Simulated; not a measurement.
Reactions of C₂H₄B₂, SMILES `BC1=CB1`.

Computed with an electronic-structure code on PBE0-D4/def2-TZVP structures; ΔE is electronic, products minus reactants. CBS: MP2 limit from def2 TZ/QZ plus the TZ coupled-cluster correction, frozen cores. This one scheme is used for every species. Functionals use def2-TZVPP. B3LYP here is the variant with VWN-RPA as its local correlation; programs differ in this. For Se outer-core shells are correlated without core-valence functions, which leaves a few kJ/mol of doubt a bond. Scalar relativity is left out up to krypton. One conformer a species, not always the lowest. Close contacts that the SMILES don't draw, and that count in the energies: O···B 1.75 Å in `BC(C)=O`.

| reaction | r2SCAN-D4 (eV) | B2PLYP (eV) | B3LYP-D4 (eV) | CCSD(T)/CBS(def2) (eV) |
| --- | --- | --- | --- | --- |
| `BC1=CB1` + `CN[SiH2]N` → `BN(C)[SiH2]N` + `B1C=C1` | -0.78 | -0.92 | -0.93 | -0.92 |
| `BC1=CB1` + `C[SiH](N)Cl` → `BN[SiH](C)Cl` + `B1C=C1` | -0.68 | -0.84 | -0.84 | -0.83 |
| `BC1=CB1` + `CO[SiH2]S[SiH3]` → `BO[SiH2]S[SiH3]` + `CC1=CB1` | -1.48 | -1.64 | -1.61 | -1.61 |
| `BC1=CB1` + `CC(O)[SeH]` → `B[Se]C(C)O` + `B1C=C1` | -0.51 | -0.60 | -0.58 | -0.60 |
| `BC1=CB1` + `BC(C)=O` → `BBC(C)=O` + `B1C=C1` | 0.66 | 0.58 | 0.50 | 0.60 |
| `BC1=CB1` + `CC(C)C` → `BC(C)C` + `CC1=CB1` | 0.58 | 0.46 | 0.45 | 0.50 |
| `BC1=CB1` + `C[C@]1(Cl)[SiH2][C@@H]1F` → `CBC1=CB1` + `F[C@H]1[SiH2][C@@H]1Cl` | -0.37 | -0.45 | -0.46 | -0.35 |

Largest T1 diagnostic: 0.019, for `BBC(C)=O`.

Wall times of runs on species here (6 to 14 atoms): PBE0-D4/def2-TZVPP single point (18 runs), 0.85 to 6 s each on 2 to 4 threads, plus one NVIDIA H100 GPU for one of the runs; PBE0-D4/def2-TZVP vibrational analysis (12 runs), 16 s to 5.3 min each on 2 to 4 threads, plus one NVIDIA H100 GPU for one of the runs. They ran on various AMD EPYC, Arm Neoverse and Intel Xeon processors (where recorded). Some hosts and some GPUs were shared with other jobs. The program was a development build.
